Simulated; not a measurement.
Lr+, 102 electrons, occupied as [Rn] 5f14 7s2 (the NIST ground configuration). All-electron calculation, scalar-relativistic Kohn-Sham, LDA (Slater exchange, Perdew-Wang correlation), spin-unpolarised, spherical densities, finite nucleus; Fermi nuclear charge, rms radius 5.95 fm (estimated from 0.836 A^(1/3) + 0.57 fm). Program: a radial shooting solver on a logarithmic mesh with Libxc functionals.

Unscreened Slater integrals over Kohn-Sham orbitals (hartree).

integral      value
F0(7s,7s)   0.28581
F0(7s,5f)   0.36306
G3(7s,5f)  0.018082
F0(7s,6p)   0.34912
G1(7s,6p)  0.039151
F0(7s,6s)   0.35822
G0(7s,6s)  0.013630
F0(5f,5f)   0.92228
F2(5f,5f)   0.45558
F4(5f,5f)   0.29754
F6(5f,5f)   0.21863
F0(5f,6p)   0.69156
F2(5f,6p)   0.29060
G2(5f,6p)   0.17720
G4(5f,6p)   0.13195
F0(5f,6s)   0.82148
G3(5f,6s)   0.24431
F0(6p,6p)   0.59966
F2(6p,6p)   0.32665
F0(6p,6s)   0.66439
G1(6p,6s)   0.39667
F0(6s,6s)   0.76695

The calculation behind this took 0.15 s (wall time) on one thread (processor not recorded).
